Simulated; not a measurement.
Values are calculated unless marked as measured or tabulated.
Species: Fr17+. Configuration: [Xe] 4f14 5d2. Code: a radial shooting solver on a logarithmic mesh with Libxc functionals. Model: scalar-relativistic Kohn-Sham, SCAN, spin-polarised, spherical densities, finite nucleus; open shells are filled with parallel spins first (spin-orbit coupling, left out, can overturn this in heavy ions); meta-GGA in the generalised Kohn-Sham scheme; Fermi nuclear charge, rms radius 5.6951 fm.

Normalised radial functions P(r) = r R(r), r in bohr:

```
   r/bohr * 4f up, o 5s up, + 5p up (the largest magnitude, 1.66, reaches the edge; | marks zero, & curves that meet)
 0.000863                             & o
 0.001133                             & o
 0.001487                             &  o
 0.001936                             &  o
 0.002541                             &   o
 0.003336                             &   o
 0.004343                             *+  o
 0.005701                             *+  o
 0.007483                             * + o
 0.009744                             * + o
  0.01279                             * o+
  0.01679                             &   +
  0.02186                           o *     +
  0.02869                        o    *     +
  0.03766                      o      *     +
  0.04904                       o     |*  +
  0.06437                           o + *
  0.08449                        +    |   *o
     0.11                    +        |       *o
   0.1444                      +      |      o     *
    0.188                           o |+                  *
   0.2468                 o           |         +              *
    0.324                  o          |           +              *
   0.4218                             | &                     *
   0.5537               +             |                *o
   0.7268       +                     |        *             o
   0.9464           +                 |   *           o
    1.242                    +        |*    o
     1.63                           + *o
    2.123                             &
    2.787                             &
```

4f up: eigenvalue -585.57 eV, 0 radial nodes, <r> = 0.391 bohr, 90 % of the charge inside 0.609 bohr. 5s up: eigenvalue -546.82 eV, 4 radial nodes at r = 0.0170, 0.0691, 0.179, 0.408 bohr, <r> = 0.723 bohr, 90 % of the charge inside 1.01 bohr. 5p up: eigenvalue -461.11 eV, 3 radial nodes at r = 0.0642, 0.184, 0.439 bohr, <r> = 0.792 bohr, 90 % of the charge inside 1.11 bohr.

Timing: the calculation behind this needed 0.26 s of wall time on one thread (processor not recorded).
